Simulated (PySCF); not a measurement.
Bonds: B1-N2, B1-C8, B1-C12, B1-C16, N2-C3, C3-C4. C4 carries H5, H6, H7; C8 carries H9, H10, H11; C12 carries H13, H14, H15; C16 carries H17, H18, H19.

[PySCF 2.14: geometry: PBE0-D3(BJ)/def2-SVP; shielding tensors at KT2/pcSseg-1 (GIAO); no solvent; relativity neglected; a single conformation; rapidly exchanging positions averaged]

Referencing at the same level of theory: TMS for ¹³C (σref 183.22), ¹H (σref 31.18); ¹¹B (σref 99.90) against BF3·OEt2; NH3 for ¹⁵N (σref 264.30).

```
                             atoms  nucleus  count  δ (ppm)
                        C8/C12/C16      ¹³C      3     12.1
                                C3      ¹³C      1    104.8
                                B1      ¹¹B      1        ?
                                C4      ¹³C      1      2.6
H9/H10/H11/H13/H14/H15/H17/H18/H19       ¹H      9    -0.09
                          H5/H6/H7       ¹H      3        ?
                                N2      ¹⁵N      1    240.1
```

Fill in the missing shifts.

Answers


- H5/H6/H7: 2.19 ppm, hydrogen on a carbon bonded to C
- B1: -16.5 ppm, boron bonded to 3 C, N

A carbon bonded to boron is broadened by the quadrupolar boron nucleus and is often missing from a measured spectrum. Shifts are as computed. Against solution values, carbons near 30 ppm lie about +2 ppm off and those near 130 ppm about -5 ppm. Of 1309 compounds with measured shifts, 239 miss one by over three times the rms of a fit or turn the order of signals round; such compounds aren't used in these exercises. Experimental scales use liquid or dissolved standards, which lie at an offset from isolated NH3 (liquid NH3: subtract about 20 ppm). Unscaled 15N shifts of sp2 nitrogen come out 20 to 40 ppm too high even then.

Run time: the KT2/pcSseg-1 NMR shielding run behind this (19 atoms in its input) needed 32 s (wall time) on one thread of Arm Neoverse V2, with a peak memory of 0.95 GiB. The host was shared, so the time is rough.
